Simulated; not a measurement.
The numbers below are computed, except where a source is named.
Ionisation ladder of californium, from Cf68+ to Cf97+ (ions without a valid solution omitted). Each ion is in the ground configuration listed by NIST, and IE = E(next ion) - E(this ion), with E = 0 for the bare nucleus. Code: a radial shooting solver on a logarithmic mesh with Libxc functionals. Model: scalar-relativistic Kohn-Sham, SCAN, spin-polarised, spherical densities, finite nucleus; open shells are filled with parallel spins first (spin-orbit coupling, left out, can overturn this in heavy ions); meta-GGA in the generalised Kohn-Sham scheme; Fermi nuclear charge, rms radius 5.84 fm (estimated from 0.836 A^(1/3) + 0.57 fm).

\begin{tabular}{lrrrrrrr}
species & configuration & IE, Delta-SCF (eV) & -e(HOMO) (eV) & HOMO & IE, NIST (eV) & kind & error (eV) \\ \hline
Cf68+ & [Ar] 3d10 4s2 & 5453.1 & 5422.0 & 4s & 5430 & theory & +23.1 \\
Cf69+ & [Ar] 3d10 4s1 & 5546.5 & 5515.1 & 4s up & 5520 & theory & +26.5 \\
Cf70+ & [Ar] 3d10 & 8844.8 & 8760.7 & 3d & 8730 & theory & +114.8 \\
Cf71+ & [Ar] 3d9 & 9026.4 & 8942.0 & 3d down & 8900 & theory & +126.4 \\
Cf72+ & [Ar] 3d8 & 9208.2 & 9123.6 & 3d down & 9090 & theory & +118.2 \\
Cf73+ & [Ar] 3d7 & 9390.0 & 9305.4 & 3d down & 9290 & theory & +100.0 \\
Cf74+ & [Ar] 3d6 & 9571.5 & 9487.0 & 3d down & 9480 & theory & +91.5 \\
Cf75+ & [Ar] 3d5 & 9823.3 & 9735.0 & 3d up & 9660 & theory & +163.3 \\
Cf76+ & [Ar] 3d4 & 10013.1 & 9924.5 & 3d up & 10140 & theory & -126.9 \\
Cf77+ & [Ar] 3d3 & 10203.1 & 10114.3 & 3d up & 10330 & theory & -126.9 \\
Cf78+ & [Ar] 3d2 & 10392.9 & 10304.1 & 3d up & 10550 & theory & -157.1 \\
Cf79+ & [Ar] 3d1 & 10582.4 & 10493.8 & 3d up & 10740 & theory & -157.6 \\
Cf80+ & [Ar] & 11670.5 & 11596.1 & 3p & 11300 & theory & +370.5 \\
Cf81+ & [Ne] 3s2 3p5 & 11837.5 & 11763.9 & 3p down & 11470 & theory & +367.5 \\
Cf82+ & [Ne] 3s2 3p4 & 12000.3 & 11928.7 & 3p down & 11650 & theory & +350.3 \\
Cf85+ & [Ne] 3s2 3p1 & 12569.2 & 12494.8 & 3p up & 13660 & theory & -1090.8 \\
Cf88+ & [Ne] & 30406 & 30197 & 2p & 29000 & theory & +1406.5 \\
Cf89+ & [He] 2s2 2p5 & 30861 & 30653 & 2p down & 29500 & theory & +1360.8 \\
Cf92+ & [He] 2s2 2p2 & 32411 & 32194 & 2p up & 36500 & theory & -4088.8 \\
Cf93+ & [He] 2s2 2p1 & 32861 & 32651 & 2p up & 37100 & theory & -4238.8 \\
Cf96+ & [He] & 151361 & 150665 & 1s & 150593 & theory & +768.0 \\
Cf97+ & 1s1 & 153495 & 152793 & 1s up & 153124 & theory & +370.5 \\
\end{tabular}

Reference values: NIST Atomic Spectra Database (exp. = measured, semi-emp. = semi-empirical, theory = theoretical value adopted there). The ionisation energy per charge of the ion left behind rises most, in proportion, at Cf96+ ([He]), from 349.59 to 1560.4 eV. Open shells are spherical and high-spin; term and fine-structure splittings are not resolved. Spin-orbit splitting is averaged out at the scalar-relativistic level.

Cost: 26 timed runs behind this needed 0.04 to 0.39 s of wall time each (median 0.14 s), on one thread (processor not recorded).
